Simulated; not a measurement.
Results of a calculation; reference values are marked as such.
Species: Cn70+. Configuration: [Kr] 4d6 (not the ground configuration).

Level of theory: scalar-relativistic Kohn-Sham, SCAN, spin-polarised, spherical densities, finite nucleus; open shells are filled with parallel spins first (spin-orbit coupling, left out, can overturn this in heavy ions); meta-GGA in the generalised Kohn-Sham scheme; Fermi nuclear charge, rms radius 6.07 fm (estimated from 0.836 A^(1/3) + 0.57 fm) (a radial shooting solver on a logarithmic mesh with Libxc functionals).

Energy parts (hartree):
part                        energy
total                  -42620.0925
kinetic                 57715.6505
electron-nucleus      -106918.6120
Hartree                  7080.0954
exchange-correlation     -497.2264

Orbitals (lengths in bohr, moments of r in powers of bohr; <r^-3> diverges for s and p1/2):
orbital,occ.,eigenvalue (hartree),<r^2>,<r>,<r^-3>
1s up,1,-7229.586,0.0001406,0.009808,-
1s down,1,-7229.570,0.0001406,0.009808,-
2s up,1,-1601.514,0.002040,0.04115,-
2s down,1,-1601.293,0.002040,0.04115,-
2p up,3,-1243.133,0.002126,0.04152,116400
2p down,3,-1242.894,0.002126,0.04151,116400
3s up,1,-543.2833,0.01306,0.1066,-
3s down,1,-543.1207,0.01306,0.1066,-
3p up,3,-446.3543,0.01553,0.1156,31560
3p down,3,-446.1818,0.01551,0.1155,31570
3d up,5,-388.9666,0.01316,0.1064,2771
3d down,5,-388.6902,0.01315,0.1064,2770
4s up,1,-251.5263,0.05270,0.2162,-
4s down,1,-250.6136,0.05272,0.2162,-
4p up,3,-216.8078,0.06317,0.2360,11000
4p down,3,-215.9128,0.06326,0.2362,10970
4d up,5,-193.9050,0.06373,0.2359,966.7
4d down,1,-193.0131,0.06382,0.2361,966.9

The highest occupied level is 4d down at -5252.2 eV. The electron density at the nucleus is 4.047e+07 e/bohr^3 (large components only).

Run on one thread of a shared host, so times are rough (Arm Neoverse V2): 0.19 s of CPU time, 0.19 s wall, 12 iterations on 2189 mesh points.

Empty levels of this run are not shown, since the potential may be unsettled where no density lies.
